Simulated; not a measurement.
Species: the rubidium ion Rb7+. Configuration: [Ar] 3d10 4s2 (the NIST ground configuration).

All-electron calculation, scalar-relativistic Kohn-Sham, PBE, spin-polarised, spherical densities, point nucleus. Program: a radial shooting solver on a logarithmic mesh with Libxc functionals.

Energy parts (hartree):
total: -2967.47424
kinetic: 3039.67553
electron-nucleus: -7028.98983
Hartree: 1119.25085
exchange-correlation: -97.41079

Orbitals (lengths in bohr, moments of r in powers of bohr):
| orbital | occ. | eigenvalue (hartree) | <r^4> | <r^2> |
|---|---|---|---|---|
| 1s | 2 | -556.6933 | 0.00001234 | 0.002187 |
| 2s | 2 | -77.91211 | 0.002397 | 0.03727 |
| 2p | 6 | -69.54624 | 0.001729 | 0.02940 |
| 3s | 2 | -14.97063 | 0.1384 | 0.2972 |
| 3p | 6 | -12.28033 | 0.1600 | 0.3107 |
| 3d | 10 | -7.82748 | 0.2121 | 0.3252 |
| 4s | 2 | -4.61292 | 4.819 | 1.827 |

The highest occupied level is 4s at -125.52 eV. The density falls to 0.001 e/bohr^3 at r = 2.46 bohr.

Cost: the run behind this took 0.17 s of wall time on one thread (processor not recorded).
